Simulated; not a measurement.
HBr, triplet, at the geometry of the source list (a higher spin typed on purpose: for a closed-shell molecule this is an excited state).

Input for the program:
Input:
```yaml
crystal:
  periodic: [false, false, false]
  atoms:
    - {symbol: Br, position_ang: [0.70040000, 0.00000000, 0.00000000]}
    - {symbol: H, position_ang: [-0.70040000, 0.00000000, 0.00000000]}
basis:
  gaussian:
    orbitals: cc-pVTZ
hamiltonian:
  xc: b3lyp
magnetization: {spin_polarized: true, initial_magnetization: 2}
```

### Question
Give the number of basis functions at the level B3LYP/cc-pVTZ.

### Answer
57

### Question
Predict the <S^2> from B3LYP/cc-pVTZ.

### Answer
2.003

### Question
Give the total energy at the level B3LYP/cc-pVTZ.

### Answer
-2574.5990 Eh
